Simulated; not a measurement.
Reactions of CH₇FSSi₂ (`FC[SiH]([SiH3])S`).

Program: an electronic-structure code. Geometries: PBE0-D4/def2-TZVP. ΔE: electronic, gas phase. CCSD(T)/CBS is the MP2 limit (def2-TZVPP, def2-QZVPP) plus CCSD(T) − MP2 in def2-TZVPP, frozen cores. This one scheme is used for every species. Each species was taken in one conformer, which may not be the lowest.

Q: Order these by ΔE at CCSD(T)/CBS, lowest first. (Best estimate.)
A. `FC[SiH]([SiH3])S` + `CC(C)(F)S` → `C[SiH]([SiH3])CF` + `CC(F)(S)S`
B. `FC[SiH]([SiH3])S` + `O[SiH2]C(F)Cl` → `FC[SiH](F)S` + `O[SiH2]C([SiH3])Cl`
C. `FC[SiH]([SiH3])S` + `C#CCOC` → `CO[SiH]([SiH3])S` + `C#CCCF`
D. `FC[SiH]([SiH3])S` + `BO[SiH2]S` → `BO[SiH2]S[SiH3]` + `FC[SiH2]S`
E. `FC[SiH]([SiH3])S` + `NCCO` → `N[SiH]([SiH3])S` + `OCCCF`
F. `FC[SiH]([SiH3])S` + `[OH][AlH2]` → `[AlH2][O][SiH3]` + `FC[SiH2]S`
G. `FC[SiH]([SiH3])S` + `SCOBCl` → `FC[SiH](S)Cl` + `[SiH3]BOCS`
H. `FC[SiH]([SiH3])S` + `C=C(F)[SiH3]` → `F[SiH]([SiH3])S` + `C=C([SiH3])CF`

A: B (-240.6 kJ/mol), H (-212.1 kJ/mol), C (-177.0 kJ/mol), E (-116.1 kJ/mol), F (-107.8 kJ/mol), D (-63.9 kJ/mol), G (+13.6 kJ/mol), A (+80.7 kJ/mol).

Largest T1 diagnostic: 0.014, for `[SiH3]BOCS`.

Wall times of runs on species here (5 to 14 atoms): PBE0-D4/def2-TZVPP single point (24 runs), 0.7 to 14 s each; PBE0-D4/def2-TZVP vibrational analysis (13 runs), 22 s to 10 min each. They ran on 2 to 4 threads of various AMD EPYC, Arm Neoverse and Intel Xeon processors (where recorded). Some hosts were shared, and the program was a development build.
